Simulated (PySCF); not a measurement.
A database entry of computed molecular properties. Lists by class give the value and the number of equivalent atoms.

```json
{
 "name": "In(NH3)Me3",
 "formula": "C3H12InN",
 "smiles": "[CH3][In]([CH3])([CH3])<-[NH3]",
 "charge": 0,
 "multiplicity": 1,
 "geometry_level": "PBE0-D3(BJ)/def2-SVP",
 "electronic_structure_code": "PySCF",
 "results": {
  "PBE0-D3(BJ)/def2-SVP geometry optimisation, gas phase, def2 core potentials past Kr": {
   "rotational_constants_GHz": [2.232, 2.224, 2.124]
  },
  "PBE0/def2-SVPD ground state and vertical TDDFT (core frozen in the response)": {
   "dipole_D": 4.2,
   "homo_eV": -6.48,
   "lumo_eV": -0.46,
   "S1_eV": 5.1,
   "strongest_line_of_10_singlets_eV": 7.08,
   "T1_tda_eV": 4.97,
   "polarisability_au": 90.6,
   "singlets_eV_and_f": [
    [5.1, 0.022],
    [5.11, 0.023],
    [5.87, 0.063],
    [5.88, 0.064],
    [6.67, 0.008],
    [6.68, 0.004],
    [6.7, 0.023],
    [6.7, 0.022],
    [7.08, 0.105],
    [7.26, 0.014]
   ],
   "triplets_tda_eV": [4.97, 4.98, 5.57, 5.58]
  },
  "KT2/pcSseg-1 (def2-TZVP on In) ground state and GIAO shieldings": {
   "shift_vs_computed_TMS_C_by_class_ppm": [
    [-9.3, 3]
   ],
   "shift_vs_computed_TMS_H_by_class_ppm": [
    [0.87, 3],
    [-0.35, 9]
   ],
   "shielding_other_nuclei_by_class_ppm": [
    ["N", 238.1, 1]
   ]
  }
 }
}
```

The dipole equals about 14.0 × 10⁻³⁰ C·m (1 D = 3.33564 × 10⁻³⁰ C·m). In wavenumbers S1 is 41100 cm⁻¹ (1 eV = 8065.54 cm⁻¹). The rotational constants are those of a nearly oblate symmetric top. S1 lies 0.92 eV below the HOMO–LUMO gap.

Atoms past krypton carry effective core potentials; spin–orbit coupling is left out. Atoms bound to In lack the heavy atom's spin–orbit term in their shielding, so their NMR values are less reliable.

Wall-clock times with 17 atoms in the input: KT2/pcSseg-1 In:def2-TZVP NMR shielding, 1.9 min; TDDFT PBE0/def2-SVPD, 2.1 min; PBE0-D3(BJ)/def2-SVP geometry optimisation, 5.2 min. They ran on one thread of Intel Xeon at 2.5 GHz. This isn't a like-for-like benchmark. The hosts were shared, so the times are rough.
